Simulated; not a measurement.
A set of 12 reactions (ligand exchange), with CCSD(T)/CBS values in kJ/mol:

```
                                                                        reaction      ΔE
                           `N=C([SiH3])[SiH3]` + `BS` → `BS[SiH3]` + `N=C[SiH3]`   -59.0
`C[SiH2]N[PH][AlH2]` + `[CH3][AlH][OH]` → `[CH3][AlH][O][SiH2]C` + `N[PH][AlH2]`   -55.6
              `F[B]([AlH2])[SiH3]` + `OC1=CS1` → `[SiH3]OC1=CS1` + `F[BH][AlH2]`  -116.9
                             `[F][GaH][Cl]` + `CCNC` → `CC[N](C)[GaH][Cl]` + H–F    27.1
                  `C[O][In]([NH2])[NH2]` + NH₃ → `[NH2][In]([NH2])[NH2]` + CH₃OH    18.6
                       `C[SiH](O)O[SiH2]O` + CH₃NH₂ → `CN[SiH](C)O` + `O[SiH2]O`    65.3
                                             `C=CB(F)F` + NH₃ → `NB(F)F` + `C=C`   -87.2
              `C=[N][AlH][SiH3]` + `[AlH2][SH]` → `[AlH2][S][AlH][SiH3]` + `C=N`   -50.8
                                                 `C=CBBr` + H–F → `FBBr` + `C=C`  -105.4
 `[SiH3]/N=[CH]\[SnH3]` + `O[Si]1(O)CO1` → `O[Si]1(O[SiH3])CO1` + `N=[CH][SnH3]`   -69.1
                                        `C#[C][SnH3]` + HI → `[SnH3][I]` + `C#C`   -99.3
                         `BBO[SiH](C)F` + `CC(=O)O` → `BOC(C)=O` + `BO[SiH](C)F`  -132.1
```

Isolated molecules relaxed with PBE0-D4/def2-TZVP; ΔE leaves out vibrations. CBS: MP2 limit from def2 TZ/QZ plus the TZ coupled-cluster correction, frozen cores. This one scheme is used for every species. Functionals use def2-TZVPP. def2 core potentials past Kr. For Br, Ga, I, In, Sn outer-core shells are correlated without core-valence functions, which leaves a few kJ/mol of doubt a bond. Scalar relativity is left out up to krypton. One conformer a species, not always the lowest. Close contacts that the SMILES don't draw, and that count in the energies: H···Al 2.01 Å in `[AlH2][S][AlH][SiH3]`.

Question: Give the mean, mean absolute and largest difference (level minus CCSD(T)/CBS, kJ/mol) for: PBE-D4, PBE0-D4, ωB97X-V, ωB97M-V, PBE, r2SCAN, PBE0, HF/def2-TZVPP, MP2/def2-TZVPP, SCS-MP2/def2-TZVPP, CCSD/def2-TZVPP, HF/def2-QZVPP, SCS-MP2/def2-QZVPP, CCSD/CBS(def2). (Best estimate.)

Answer: the program gave:
```tsv
level	mean	mean absolute	largest
PBE-D4	6.7	8.0	26.9
PBE0-D4	3.5	5.3	18.7
ωB97X-V	2.3	4.7	20.5
ωB97M-V	1.2	3.6	17.8
PBE	7.1	9.3	28.8
r2SCAN	3.4	5.8	21.2
PBE0	3.9	6.2	20.7
HF/def2-TZVPP	-2.2	16.8	46.7
MP2/def2-TZVPP	-0.3	3.5	11.7
SCS-MP2/def2-TZVPP	0.0	5.7	14.3
CCSD/def2-TZVPP	1.3	5.1	15.7
HF/def2-QZVPP	-2.5	17.7	48.5
SCS-MP2/def2-QZVPP	-1.1	4.4	-13.6
CCSD/CBS(def2)	-0.6	2.7	5.5
```

The largest T1 diagnostic in the set is 0.015, for `C=[N][AlH][SiH3]` (customary mark 0.02).

CCSD(T)/CBS is a level of theory with its own doubt, and the functionals carry their triple-zeta basis error, so these figures describe this set and don't rank the functionals.

Wall times of runs on species here (2 to 15 atoms): PBE-D4/def2-TZVPP single point (45 runs), 0.2 to 13 s each on 2 to 4 threads, plus one NVIDIA H100 GPU for 3 of the runs; B97M-V/def2-TZVPP single point (38 runs), 0.45 to 20 s each on 2 to 4 threads; wB97M-V/def2-TZVPP single point (45 runs), 0.55 to 29 s each on 2 to 4 threads, plus one NVIDIA H100 GPU for 3 of the runs; CCSD(T)/def2-QZVPP single point (11 runs), 0.75 to 87 s each on 2 threads, plus one NVIDIA H100 GPU for 3 of the runs; PBE0-D4/def2-TZVP relaxation (45 runs), 0.76 s to 3.9 min each on 2 to 4 threads, plus one NVIDIA H100 GPU for 3 of the runs; PBE0-D4/def2-TZVP vibrational analysis (38 runs), 1.2 s to 4.6 min each on 2 to 4 threads. They ran on various AMD EPYC, Arm Neoverse and Intel Xeon processors (where recorded). Some hosts and some GPUs were shared, so the times are rough. The program was a development build.
